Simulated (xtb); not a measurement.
A geometry relaxed with GFN2-xTB in xtb 6.7.1, charge 0, multiplicity 1:

```xyz
4

B      0.5821     0.0008     0.0272
N     -0.6571    -0.0009    -0.0173
H      1.7210     0.0020     0.0690
H     -1.6459    -0.0019    -0.0538
```

Write the SMILES and the bond lengths and angles.

`B=N`
Bonds (Å): B1–N2 1.240, B1–H3 1.140, N2–H4 0.989. Bond angles (°): N2–B1–H3 179.9, B1–N2–H4 179.9.
